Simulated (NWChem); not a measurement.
```tsv
	SMILES	formula	geometry optimised at
A	Cl[SiH](Cl)I	SiHICl2	PBE0/def2-SVP
B	[CH3][Be][F]	CH3BeF	PBE0-D3(BJ)/def2-TZVP
C	Oc1ccsc1	C4H4OS	PBE0/def2-SVP
D	CB(O)P	CH6BOP	PBE0/def2-SVP
```

Rank by dipole moment, lowest first, as NWChem gives it at PBE/def2-SVP; def2 core potentials past Kr. Flexible species stand in one conformer each, which need not be the lowest.

A (0.75 D), B (1.22 D), C (1.81 D), D (2.52 D)
